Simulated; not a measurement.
Pm+, 60 electrons, occupied as [Kr] 4d10 4f5.25 5s2 5p5.75 6s1 (fractional occupations, a model configuration).

Method: Dirac Kohn-Sham, PBE, spin-unpolarised, spherical densities, point nucleus; open shells are shared between the two j in proportion to 2j + 1; computed with a radial shooting solver on a logarithmic mesh with Libxc functionals.

Energy parts (hartree):
total: -10026.7181
kinetic: 10843.3440
electron-nucleus: -24522.3896
Hartree: 3881.9023
exchange-correlation: -229.5748

Orbitals (lengths in bohr, moments of r in powers of bohr; r(max) is where P^2 peaks; r(90%) holds 90 % of the orbital's charge):
1s1/2: occ. 2; eigenvalue (hartree) -1653.232; r(90%) 0.0419; r(max) 0.01479; <r> 0.02318; small-component weight 5.13e-02
2s1/2: occ. 2; eigenvalue (hartree) -268.8296; r(90%) 0.153; r(max) 0.08395; <r> 0.09845; small-component weight 1.12e-02
2p1/2: occ. 2; eigenvalue (hartree) -254.5693; r(90%) 0.136; r(max) 0.06370; <r> 0.08244; small-component weight 1.13e-02
2p3/2: occ. 4; eigenvalue (hartree) -233.9798; r(90%) 0.144; r(max) 0.06924; <r> 0.08896; small-component weight 1.05e-02
3s1/2: occ. 2; eigenvalue (hartree) -58.76448; r(90%) 0.382; r(max) 0.2388; <r> 0.2601; small-component weight 3.51e-03
3p1/2: occ. 2; eigenvalue (hartree) -52.65500; r(90%) 0.375; r(max) 0.2258; <r> 0.2498; small-component weight 3.45e-03
3p3/2: occ. 4; eigenvalue (hartree) -48.51444; r(90%) 0.393; r(max) 0.2376; <r> 0.2624; small-component weight 3.24e-03
3d3/2: occ. 4; eigenvalue (hartree) -37.90560; r(90%) 0.366; r(max) 0.1898; <r> 0.2339; small-component weight 3.12e-03
3d5/2: occ. 6; eigenvalue (hartree) -37.00828; r(90%) 0.371; r(max) 0.1932; <r> 0.2378; small-component weight 3.06e-03
4s1/2: occ. 2; eigenvalue (hartree) -11.83558; r(90%) 0.852; r(max) 0.5524; <r> 0.5931; small-component weight 1.10e-03
4p1/2: occ. 2; eigenvalue (hartree) -9.51233; r(90%) 0.886; r(max) 0.5591; <r> 0.6084; small-component weight 1.02e-03
4p3/2: occ. 4; eigenvalue (hartree) -8.61004; r(90%) 0.927; r(max) 0.5844; <r> 0.6370; small-component weight 9.52e-04
4d3/2: occ. 4; eigenvalue (hartree) -4.79225; r(90%) 1.03; r(max) 0.5983; <r> 0.6832; small-component weight 7.95e-04
4d5/2: occ. 6; eigenvalue (hartree) -4.63210; r(90%) 1.04; r(max) 0.6066; <r> 0.6935; small-component weight 7.76e-04
5s1/2: occ. 2; eigenvalue (hartree) -1.75280; r(90%) 2.08; r(max) 1.293; <r> 1.444; small-component weight 2.28e-04
5p1/2: occ. 1.91667; eigenvalue (hartree) -1.13515; r(90%) 2.39; r(max) 1.418; <r> 1.631; small-component weight 1.79e-04
5p3/2: occ. 3.83333; eigenvalue (hartree) -1.01566; r(90%) 2.53; r(max) 1.492; <r> 1.723; small-component weight 1.61e-04
6s1/2: occ. 1; eigenvalue (hartree) -0.30578; r(90%) 5.75; r(max) 3.491; <r> 3.966; small-component weight 3.15e-05
4f5/2: occ. 2.25; eigenvalue (hartree) -0.28998; r(90%) 1.89; r(max) 0.6363; <r> 1.061; small-component weight 3.98e-04
4f7/2: occ. 3; eigenvalue (hartree) -0.27302; r(90%) 1.93; r(max) 0.6416; <r> 1.082; small-component weight 3.90e-04

The highest occupied level is 4f7/2 at -7.429 eV. The density falls to 0.001 e/bohr^3 at r = 4.58 bohr.

The calculation behind this took 0.22 s on one thread (processor not recorded).
